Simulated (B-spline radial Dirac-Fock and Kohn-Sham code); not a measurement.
Model: Dirac-Fock energy differences between relaxed states, corrected for Breit and QED terms. Program: a radial B-spline solver. Electron correlation is not included.

**Question.** Identify the element and charge state from the binding energies below (tabulated ground configuration; the least bound level is included).

```csv
level,binding energy (eV)
1s,43676.6
2s,9577.9
2p1/2,9226.3
2p3/2,8768.2
3s,3864.7
```

**Answer.** Ce⁴⁶⁺: Z = 58 with 12 electrons, [Ne] 3s2. The hydrogen-like estimate √(E/Ry) = 56.7 for the K level lies 1.3 below Z (screening lowers it, relativity raises it); the outermost level, at 3864.7 eV, fixes the charge.

**Question.** An atom or ion in its tabulated ground configuration has these computed binding energies (the last is its least bound level). Which is it?

```csv
level,binding energy (eV)
K,63982.3
L1,11554.6
L3,9921.7
M3,2708.6
N2,1044.9
N3,983.2
"N6,7",618.6
```

**Answer.** Lu²²⁺: Z = 71 with 49 electrons, [Kr] 4d10 4f3. The hydrogen-like estimate √(E/Ry) = 68.6 for the K level lies 2.4 below Z (screening lowers it, relativity raises it); the outermost level, at 618.6 eV, fixes the charge.

**Question.** An atom or ion in its tabulated ground configuration has these computed binding energies (the last is its least bound level). Which is it?

| level | binding energy (eV) |
| --- | --- |
| 1s | 147905.5 |
| 2p1/2 | 29809.8 |
| 2p3/2 | 23724.6 |
| 3d3/2 | 7215.2 |
| 3d5/2 | 6938.0 |
| 4p1/2 | 3950.1 |
| 4f | 2728.5 |

**Answer.** Md⁵⁰⁺: Z = 101 with 51 electrons, [Kr] 4d10 4f5. The hydrogen-like estimate √(E/Ry) = 104.3 for the K level lies 3.3 above Z (screening lowers it, relativity raises it); the outermost level, at 2728.5 eV, fixes the charge.

**Question.** Identify the element and charge state from the binding energies below (tabulated ground configuration; the least bound level is included).

```tsv
level	binding energy (eV)
1s	78275.4
2s	17241.6
2p1/2	16692.7
2p3/2	15150.9
3s	6736.6
3p1/2	6512.2
3p3/2	6115.1
```

**Answer.** Os⁵⁸⁺: Z = 76 with 18 electrons, [Ne] 3s2 3p6. The hydrogen-like estimate √(E/Ry) = 75.8 for the K level lies 0.2 below Z (screening lowers it, relativity raises it); the outermost level, at 6115.1 eV, fixes the charge.

**Question.** Identify the element and charge state from the binding energies below (tabulated ground configuration; the least bound level is included).

```tsv
level	binding energy (eV)
K	99073.3
L1	20760.2
L2	20067.3
L3	17482.8
M3	6481.0
M4	6013.1
N1	3648.7
```

**Answer.** At⁵⁶⁺: Z = 85 with 29 electrons, [Ar] 3d10 4s1. The hydrogen-like estimate √(E/Ry) = 85.3 for the K level lies 0.3 above Z (screening lowers it, relativity raises it); the outermost level, at 3648.7 eV, fixes the charge.
